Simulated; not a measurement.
Someone proposes this structure and relaxes it. CH10Si4 (intended: SMILES [SiH3][Si@@H]1C[SiH2][SiH2]1), positions of Si1 and C3 exchanged.

```xyz
15

Si    -0.8752    -1.0646     0.6028
Si     0.5509     0.1403     0.8190
C      2.3541    -0.5196    -0.3187
Si    -2.0530     0.0054    -0.3983
Si    -0.5854     1.6659    -0.3161
H      2.9319    -1.7072     0.3274
H      1.9586    -0.8499    -1.6958
H      3.3439     0.5674    -0.3375
H      0.7892     0.5046     2.2231
H     -1.3189    -1.3354     1.5827
H     -0.5631    -1.9612     0.0290
H     -3.2832     0.3108     0.3463
H     -2.2312    -0.5095    -1.7637
H      0.0154     1.9668    -1.6238
H     -1.0342     2.7861     0.5236
```
Charge 0, spin multiplicity 1.

### Question
Describe the outcome of relaxing it with PBE0/def2-TZVP, restricted.

### Answer
After 24 energy evaluations the energy has fallen by 333.2 kcal/mol and it ends as an isomer of the intended structure, SMILES C[SiH]1[SiH2][SiH2][SiH2]1. The exchange itself made this skeleton: every atom keeps its neighbours during the relaxation. Against the start: Newly counted as bonds: C3–H6 (1.47 → 1.09 Å), C3–H7 (1.47 → 1.09 Å), C3–H8 (1.47 → 1.09 Å). The end point (Cs): minimum.

Final geometry:
Bond lengths (Å): Si1–Si2 2.360, Si1–Si4 2.353, Si1–H10 1.491, Si1–H11 1.490, Si2–C3 1.883, Si2–Si5 2.360, Si2–H9 1.491, C3–H6 1.092, C3–H7 1.092, C3–H8 1.092, Si4–Si5 2.353, Si4–H12 1.488, Si4–H13 1.492, Si5–H14 1.490, Si5–H15 1.491; angles (°): Si2–Si1–Si4 87.3, Si2–Si1–H10 110.0, Si2–Si1–H11 120.1, Si4–Si1–H10 109.5, Si4–Si1–H11 119.4, H10–Si1–H11 108.9, Si1–Si2–C3 112.6, Si1–Si2–Si5 86.3, Si1–Si2–H9 116.7, C3–Si2–Si5 112.6, C3–Si2–H9 110.1, Si5–Si2–H9 116.7, Si2–C3–H6 110.5, Si2–C3–H7 111.2, Si2–C3–H8 110.5, H6–C3–H7 108.2, H6–C3–H8 108.3, H7–C3–H8 108.1, Si1–Si4–Si5 86.7, Si1–Si4–H12 120.6, Si1–Si4–H13 109.2, Si5–Si4–H12 120.6, Si5–Si4–H13 109.2, H12–Si4–H13 108.8, Si2–Si5–Si4 87.3, Si2–Si5–H14 120.1, Si2–Si5–H15 110.0, Si4–Si5–H14 119.4, Si4–Si5–H15 109.5, H14–Si5–H15 108.9.

The intended structure (SMILES [SiH3][Si@@H]1C[SiH2][SiH2]1) lies 7.91 kcal/mol higher at this level. Bonds are judged by distance (1.2 times the sum of covalent radii, 1.32 for bridging hydrogen, 1.5 where pieces are held stiffly; atoms across a flat four-ring of two O, N, S or halogen bridges, and doubly bridged s-block atoms, are not joined).
